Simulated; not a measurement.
The gradient vanishes at this geometry of CH3N (point group C3v).

```xyz
5

C     -0.0470     0.0043    -0.0011
N      1.3500    -0.1255     0.0331
H     -0.4902    -0.7369    -0.6802
H     -0.4765    -0.1470     0.9987
H     -0.3363     1.0050    -0.3504
```
Charge 0, spin multiplicity 3.

Task: A frequency calculation with CAM-B3LYP/def2-TZVP, unrestricted follows. What does it show?

Result: Minimum. Vibrational wavenumbers (cm⁻¹): 972, 972, 1082, 1392, 1428, 1428, 2965, 3028, 3028. No other multiplicity that converged ends lower. At this point <S²> = 2.01.
